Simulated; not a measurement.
Saddle point of CH6AlFS, singlet (CH₄AlFS ([CH3][Al]([F])[SH]) + H₂ → CH₄AlF ([CH3][AlH][F]) + H₂S (still joined by a long Al–S bond); bonds formed: Al1–H6, S2–H5; bonds broken: H5–H6; bonds weakened to dative contacts: Al1–S2), PBE0-D4/def2-TZVP structure:

```
10
angstrom
Al 0.0464 -0.0368 0.5407
S 1.7339 1.1591 -0.6948
C -1.5431 -0.3885 -0.5049
F 0.0451 0.6043 2.0687
H 1.7636 -0.3198 -0.1505
H 1.2611 -1.2221 0.4401
H 2.2976 1.5772 0.4526
H -2.1255 0.5268 -0.6436
H -1.2905 -0.7785 -1.4947
H -2.1887 -1.1216 -0.0134
```

Energies are electronic, without zero-point energy. Barriers and step energies count from the start structure reached by relaxing down the imaginary mode; all methods use the PBE0-D4 structures, on which another method's saddle can fall below an end. Program: an electronic-structure code. Basis: def2-TZVPP, with def2-QZVPP for the basis limit. Cores are frozen in the correlated methods. B3LYP uses VWN-RPA correlation. Extrapolation: Hartree–Fock as exp(−7.88 √X), correlation as X^−2.97.

| method | barrier (kJ/mol) | step energy (kJ/mol) |
| --- | --- | --- |
| SPW92 | 64.1 | 43.0 |
| PBE-D4 | 87.7 | 51.9 |
| BLYP-D4 | 101.4 | 52.0 |
| r2SCAN-D4 | 95.3 | 54.3 |
| B97M-V | 95.5 | 43.1 |
| PBE0-D4 | 98.7 | 50.0 |
| B3LYP-D4 | 108.7 | 50.1 |
| r2SCAN0-D4 | 104.4 | 52.5 |
| BHLYP-D4 | 122.5 | 47.4 |
| CAM-B3LYP-D4 | ? | 46.1 |
| wB97X-V | ? | 47.3 |
| wB97M-V | 117.6 | 50.8 |
| B2PLYP | ? | 52.4 |
| PBE-QIDH | 111.8 | 51.5 |
| RPA on PBE | 115.3 | 44.1 |
| HF | 155.7 | 45.8 |
| MP2 | 120.9 | 57.1 |
| CCSD | 124.8 | 48.1 |
| CCSD(T) | 119.2 | 50.2 |

Task: Fill in the withheld barriers. (Judge from chemistry; the value comes from the calculation.)

Result: Computed: B2PLYP 115.5; CAM-B3LYP-D4 112.6; wB97X-V 116.4 kJ/mol. Each is the energy of the saddle less that of the start structure, by the same method.

For comparison, the barrier by CCSD(T) at an estimated basis limit (MP2 extrapolated from triple and quadruple zeta, plus CCSD(T) − MP2 in triple zeta) is 120.2 kJ/mol.

T1 diagnostic: at most 0.012.

Labels in which every atom is bracketed show which atoms are joined, not bond orders.

For scale, one of the runs: CCSD(T)/def2-TZVPP, 230 basis functions, launched by `dft run in.yaml --threads 4 --pin off --events-out ev --progress --plain --max-ram 9574MiB`. Hardware: 4 CPU threads of an Arm Neoverse V2, shared host. Wall time 70 s; peak host memory 3.8 GiB.
